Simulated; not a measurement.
Numerical settings for the radon ion Rn3+, [Hg] 6p3. All-electron calculation, Dirac Kohn-Sham, LDA (Slater exchange, Perdew-Wang correlation), spin-unpolarised, spherical densities, point nucleus; open shells fill j = l - 1/2 first. Program: a radial shooting solver on a logarithmic mesh with Libxc functionals. The defaults (mesh step 0.008 in ln r, mesh end at 40 bohr or more with all orbitals vanishing there, Anderson mixing 0.5 over 9 steps, residual threshold near 1e-9 with the energy settled to 1e-9 hartree or 1e-11 of itself, here a cap of 89 iterations) give E = -23606.870 hartree and 6p3/2 at -33.131 eV in 14 iterations. Run on one thread of a shared host, so times are rough (Arm Neoverse N1): 0.24 s of CPU time, 0.24 s wall, 14 iterations on 2546 mesh points. Changes against that run (0 stands for a change within the tolerance of the run):

setting                     iterations  converged  E (mhartree)  e(6p3/2) (meV)  CPU (s)
mesh step in ln r 0.03              14        yes       +0.0182               0     0.08
mesh step in ln r 0.05              14        yes        +0.399        -0.00894     0.06
mesh step in ln r 0.2                4         no      diverged               -     0.01
mesh end (bohr) 400                 14        yes             0               0     0.25
mesh end (bohr) 3                   14        yes     +1.05e+03       +1.32e+04     0.22
residual threshold 1e-13            21        yes             0               0      0.3
residual threshold 0.001             8        yes             0            +1.4     0.17
mixing 2.5                          17        yes             0               0     0.28
linear mixing, mixing 0.05          89         no       +0.0506           -80.8      1.2
linear mixing, mixing 1             89         no     +3.37e+05       -4.96e+05      3.9
mixing history 20                   20        yes             0               0      0.3
iteration cap 5                      5         no        +0.179           +10.3     0.11

Settings that end as converged yet miss the energy by more than 1 mhartree: mesh end (bohr) 3 (+1.05 hartree). A mesh that ends early acts as a hard wall.
